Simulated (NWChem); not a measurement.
```tsv
	SMILES	formula	geometry optimised at
A	[F][In]([F])[SiH3]	InSiH3F2	PBE0/def2-SVP
B	[F][Al]([Cl])[I]	AlIClF	PBE0/def2-SVP
C	[Br][SnH2][NH2]	SnNH4Br	PBE0/def2-SVP
D	[O]=[Cr](=[S])([NH2])[Cl]	CrNH2SOCl	PBE0/def2-SVP
```

Task: Rank by dipole moment, lowest first, as NWChem gives it at M05-2X/def2-SVP; def2 core potentials past Kr. Flexible species stand in one conformer each, which need not be the lowest.

Result: B (0.61 D), C (1.90 D), D (3.82 D), A (4.88 D)
